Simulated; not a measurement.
The numbers below are computed, except where a source is named.
Problem. Species: Ac XXXVI. Configuration: [Kr] 4d10 4f8. Level of theory: Dirac Kohn-Sham, PBEsol, spin-unpolarised, spherical densities, finite nucleus; open shells fill j = l - 1/2 first; Fermi nuclear charge, rms radius 5.6697 fm (a radial shooting solver on a logarithmic mesh with Libxc functionals).

Spin-orbit splittings of the eigenvalues, e(l+1/2) - e(l-1/2), with zeta = 2 splitting/(2l+1) and mean radii in bohr:

| shell | occ. | splitting (eV) | zeta (eV) | <r> j=l-1/2 | <r> j=l+1/2 |
|---|---|---|---|---|---|
| 2p | 6 | 3250 | 2166 | 0.04832 | 0.05814 |
| 3p | 6 | 746.8 | 497.9 | 0.1451 | 0.1626 |
| 3d | 10 | 154.4 | 61.77 | 0.1404 | 0.1456 |
| 4p | 6 | ? | ? | 0.3251 | 0.3560 |
| 4d | 10 | 40.75 | 16.30 | 0.3486 | 0.3574 |
| 4f | 8 | 11.35 | 3.243 | 0.3349 | 0.3388 |
| 5p | 0 | 74.55 | 49.70 | 0.6145 | 0.6571 |

Estimate the 4p splitting.

Solution. 208.7 eV (zeta = 139.1 eV).

Time and hardware: the run behind this took 0.09 s of wall time on one thread (processor not recorded).
